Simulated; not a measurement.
The gradient vanishes at this geometry of C3H4O2 (drawn as O=C1CCO1).

```xyz
9

O     -1.8135     1.3142     0.7307
C     -0.9346     0.5704     0.4486
C      0.2252     0.5050    -0.5415
C      0.5035    -0.8477     0.1229
O     -0.6477    -0.6488     1.0148
H      0.9738     1.2817    -0.3964
H     -0.0855     0.4801    -1.5843
H      0.3563    -1.7309    -0.4954
H      1.4224    -0.9241     0.7007
```
Charge 0, spin multiplicity 1.

Question: A frequency calculation with B3LYP (VWN5)-D3(BJ)/def2-TZVP, restricted as run follows. What does it show?

Answer: Minimum. Modes (cm⁻¹): 189, 493, 521, 752, 804, 889, 934, 1013, 1065, 1105, 1157, 1204 (the lowest ones). The finite-difference Hessian keeps the D3 coordination weights fixed.
